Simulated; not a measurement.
`CCC[SiH2]S` + `C#CNCN` → `C#CN(C)CN` + `CC[SiH2]S`  (substitution at a C–C bond)

Program: an electronic-structure code. Geometries: PBE0-D4/def2-TZVP. ΔE: electronic, gas phase. CBS: MP2 limit from def2 TZ/QZ plus the TZ coupled-cluster correction, frozen cores. Each species was taken in one conformer, which may not be the lowest.

`CCC[SiH2]S`:

Z-matrix (Å, degrees):
```
C
C 1 1.520
H 1 1.093 2 111.0
H 1 1.093 2 110.9 3 119.5
H 1 1.093 2 111.5 3 -120.3
C 2 1.526 1 112.9 3 -60.1
H 2 1.096 1 109.4 3 62.3
H 2 1.096 1 109.2 3 178.1
Si 6 1.871 2 114.3 1 178.3
H 6 1.096 2 110.2 1 -59.5
H 6 1.098 2 110.1 1 57.5
S 9 2.144 6 112.9 2 60.3
H 9 1.485 6 111.2 2 176.6
H 9 1.489 6 109.7 2 -62.1
H 12 1.344 9 94.7 6 -67.9
```

`C#CNCN`:

Cartesian coordinates in Å:
```
C 2.111 0.999 -1.409
C 1.045 0.820 -0.881
N -0.145 0.560 -0.324
C -0.240 -0.599 0.581
N -1.578 -1.013 0.852
H 3.045 1.168 -1.887
H -0.625 1.380 0.023
H 0.306 -1.406 0.089
H 0.261 -0.395 1.534
H -2.081 -0.349 1.424
H -2.099 -1.165 -0.003
```

`C#CN(C)CN`:

```xyz
14

C    -2.012   -0.052   -1.383
C    -1.096   -0.220   -0.617
N    -0.060   -0.407    0.205
C    -0.382   -0.786    1.568
C     1.034    0.576    0.076
N     1.531    0.750   -1.246
H    -2.819    0.062   -2.064
H    -0.792    0.050    2.151
H    -1.114   -1.592    1.557
H     0.525   -1.144    2.061
H     0.703    1.552    0.458
H     1.835    0.216    0.727
H     0.815    1.129   -1.854
H     1.833   -0.133   -1.638
```

`CC[SiH2]S`:

Z-matrix (Å, degrees):
```
C
C 1 1.527
H 1 1.093 2 111.4
H 1 1.093 2 111.5 3 120.0
H 1 1.093 2 111.4 3 -120.0
Si 2 1.871 1 112.8 3 -60.7
H 2 1.095 1 111.0 3 60.6
H 2 1.096 1 110.5 3 178.1
S 6 2.143 2 113.0 1 178.5
H 6 1.489 2 109.5 1 -58.0
H 6 1.486 2 111.0 1 62.3
H 9 1.344 6 94.7 2 64.1
```

```
         level  ΔE (kJ/mol)
MP2/def2-QZVPP         16.8
 MP2/CBS(def2)         17.7
```

(1) What does CCSD(T)/CBS give? (An estimate is asked.)

Largest T1 diagnostic among the species: 0.012.

Answers

(1) The program gave: +19.1 kJ/mol. The listed levels differ from it by -2.3, -1.4 kJ/mol.

In def2-TZVPP, CCSD(T) changes the Hartree–Fock value by −3.4 kJ/mol (the triples alone add −1.5 kJ/mol) and MP2 changes it by −4.8 kJ/mol.

CCSD(T)/CBS has its own doubt, a few kJ/mol and more with outer-core shells, so smaller differences from it don't rank the levels.

Wall times of runs on species here (11 to 15 atoms): PBE0-D4/def2-TZVPP single point (4 runs), 2 to 3.3 s each on 2 to 4 threads, plus one NVIDIA H100 GPU for one of the runs; MP2/def2-QZVPP single point (4 runs), 4.8 to 36 s each on 2 to 4 threads, plus one NVIDIA H100 GPU for one of the runs; PBE0-D4/def2-TZVP relaxation (4 runs), 12 to 31 s each on 2 to 4 threads, plus one NVIDIA H100 GPU for one of the runs; CCSD(T)/def2-TZVPP single point (4 runs), 4.2 s to 16 min each on 2 to 4 threads, plus one NVIDIA H100 GPU for one of the runs; PBE0-D4/def2-TZVP vibrational analysis, 2.6 min on 4 threads. They ran on various AMD EPYC, Arm Neoverse and Intel Xeon processors. The hosts and some GPUs were shared, so the times are rough. The program was a development build.
